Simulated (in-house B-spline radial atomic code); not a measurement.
**B97-1 excitations of At⁷⁺**

Method: B97-1. Computed with an all-electron radial atomic-structure program (B-spline basis): linear response of the closed shell [Xe] 4f14 5d10 with the functional's adiabatic kernel; scalar-relativistic (spin-free one-electron X2C), finite nucleus, no spin-orbit coupling, no double excitations, S, P, D and F terms only; shells from n = 3 respond. Only terms of natural parity with L up to 3 were computed.

Spin-orbit coupling is strong here, so these LS terms don't match observed levels.

Command:
```bash
python run_td.py task.json out
```
Settings (radii: box in bohr, nucleus in fm):
```
Z                        85
electrons                78
configuration            [Xe] 4f14 5d10
hamiltonian              x2c
method                   b97_1
box_radius               12.81
rms_radius               5.53912
intervals                69
```

Cost of the run: 12 s on 1 thread of Arm Neoverse N1, with other jobs on the host.

The lowest states, in the order of their Tamm-Dancoff energies; the method's threshold (minus the highest occupied level) is 125.42 eV. Labels give the largest channel, * marks a mixed state, and oscillator strengths are full-response dipole values. Semilocal kernels can invert the small singlet-triplet splittings of Rydberg terms. Energies in eV:

```json
{"state": "5d → 6s 3D", "full response": "29.323", "Tamm-Dancoff": "29.346", "oscillator strength": "-"}
{"state": "5d → 6s 1D", "full response": "30.35", "Tamm-Dancoff": "30.38", "oscillator strength": "-"}
{"state": "5d → 6p 3P", "full response": "?", "Tamm-Dancoff": "?", "oscillator strength": "-"}
{"state": "5d → 6p 3F", "full response": "48.00", "Tamm-Dancoff": "48.02", "oscillator strength": "-"}
{"state": "5d → 6p 1F", "full response": "48.35", "Tamm-Dancoff": "48.35", "oscillator strength": "-"}
{"state": "5d → 6p 1P", "full response": "49.47", "Tamm-Dancoff": "49.55", "oscillator strength": "1.2"}
{"state": "5d → 5f 3P", "full response": "?", "Tamm-Dancoff": "?", "oscillator strength": "-"}
{"state": "5d → 5f 3F", "full response": "65.80", "Tamm-Dancoff": "65.83", "oscillator strength": "-"}
{"state": "5d → 5f 1F", "full response": "67.44", "Tamm-Dancoff": "67.48", "oscillator strength": "-"}
{"state": "5d → 6d 3S", "full response": "69.65", "Tamm-Dancoff": "69.67", "oscillator strength": "-"}
{"state": "5d → 6d 3D", "full response": "70.31", "Tamm-Dancoff": "70.31", "oscillator strength": "-"}
{"state": "5d → 6d 1D", "full response": "70.70", "Tamm-Dancoff": "70.71", "oscillator strength": "-"}
{"state": "5d → 6d 1S", "full response": "74.54", "Tamm-Dancoff": "74.98", "oscillator strength": "-"}
{"state": "5d → 7s 3D", "full response": "75.78", "Tamm-Dancoff": "75.79", "oscillator strength": "-"}
{"state": "5d → 7s 1D", "full response": "76.12", "Tamm-Dancoff": "76.12", "oscillator strength": "-"}
{"state": "5d → 5f 1P", "full response": "75.27", "Tamm-Dancoff": "76.39", "oscillator strength": "6.98"}
{"state": "5d → 7p 3P", "full response": "83.05", "Tamm-Dancoff": "83.06", "oscillator strength": "-"}
{"state": "5d → 7p 3F", "full response": "83.27", "Tamm-Dancoff": "83.27", "oscillator strength": "-"}
{"state": "5d → 7p 1F", "full response": "83.55", "Tamm-Dancoff": "83.55", "oscillator strength": "-"}
{"state": "5d → 7p 1P", "full response": "83.92", "Tamm-Dancoff": "83.97", "oscillator strength": "0.523"}
{"state": "5d → 6f 3P", "full response": "90.38", "Tamm-Dancoff": "90.39", "oscillator strength": "-"}
{"state": "5d → 6f 3F", "full response": "90.87", "Tamm-Dancoff": "90.88", "oscillator strength": "-"}
```

Problem. Where does 5d → 5f 3P lie?

Solution. At 64.75 eV in full response, 64.79 eV in Tamm-Dancoff.

Problem. Where does 5d → 6p 3P lie?

Solution. At 47.76 eV in full response, 47.79 eV in Tamm-Dancoff.

Problem. How large is the singlet-triplet splitting of 5d → 6s (D terms) in Tamm-Dancoff?

Solution. 1.04 eV, from the unrounded values.

Problem. What polarisabilities and dispersion coefficient does the method give?

Solution. Dipole 1.832 bohr³, quadrupole 3.186 bohr⁵, C6 7.469 hartree·bohr⁶ for two such species.
